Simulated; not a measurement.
All-electron atom: Se3.25+ in [Ar] 3d10 4s2 4p(up 0.75, down 0) (fractional occupations, a model configuration).

Calculated with a radial shooting solver on a logarithmic mesh with Libxc functionals: non-relativistic Kohn-Sham, PBE, spin-polarised, spherical densities, point nucleus.

Energy parts (eV):
part                       energy
total                  -65267.483
kinetic                 65230.197
electron-nucleus      -154877.324
Hartree                 26709.410
exchange-correlation    -2329.766

Orbitals (lengths in bohr, moments of r in powers of bohr):
[
 {"orbital": "1s up", "occ.": "1", "eigenvalue (eV)": "-12342.15", "<r>": "0.04499"},
 {"orbital": "1s down", "occ.": "1", "eigenvalue (eV)": "-12342.10", "<r>": "0.04499"},
 {"orbital": "2s up", "occ.": "1", "eigenvalue (eV)": "-1602.149", "<r>": "0.2000"},
 {"orbital": "2s down", "occ.": "1", "eigenvalue (eV)": "-1602.123", "<r>": "0.2000"},
 {"orbital": "2p up", "occ.": "3", "eigenvalue (eV)": "-1442.846", "<r>": "0.1728"},
 {"orbital": "2p down", "occ.": "3", "eigenvalue (eV)": "-1442.796", "<r>": "0.1728"},
 {"orbital": "3s up", "occ.": "1", "eigenvalue (eV)": "-246.1343", "<r>": "0.5847"},
 {"orbital": "3s down", "occ.": "1", "eigenvalue (eV)": "-246.0545", "<r>": "0.5846"},
 {"orbital": "3p up", "occ.": "3", "eigenvalue (eV)": "-191.3260", "<r>": "0.5936"},
 {"orbital": "3p down", "occ.": "3", "eigenvalue (eV)": "-191.2332", "<r>": "0.5934"},
 {"orbital": "3d up", "occ.": "5", "eigenvalue (eV)": "-94.3118", "<r>": "0.6239"},
 {"orbital": "3d down", "occ.": "5", "eigenvalue (eV)": "-94.1819", "<r>": "0.6226"},
 {"orbital": "4s up", "occ.": "1", "eigenvalue (eV)": "-52.0003", "<r>": "1.652"},
 {"orbital": "4s down", "occ.": "1", "eigenvalue (eV)": "-50.9601", "<r>": "1.650"},
 {"orbital": "4p up", "occ.": "0.75", "eigenvalue (eV)": "-39.6808", "<r>": "1.865"},
 {"orbital": "4p down", "occ.": "0", "eigenvalue (eV)": "-38.6232", "<r>": "1.869"}
]

The highest occupied level is 4p up at -39.681 eV. The electron density at the nucleus is 2.71e+04 e/bohr^3. Spin moment in Bohr magnetons: 0.75. The density falls to 0.001 e/bohr^3 at r = 3.22 bohr. The spin density at the nucleus is -0.3073 e/bohr^3 (1s -0.0697, 2s 0.0238, 3s -0.0077, 4s -0.2537), a Fermi contact field of -16.1 T. Summed over all electrons, <r^2> = 17.53 bohr^2, which gives a Langevin (diamagnetic) susceptibility term of -13.9 x 10^-6 cm^3/mol.

Cost: the calculation behind this needed 0.2 s on one thread (processor not recorded).
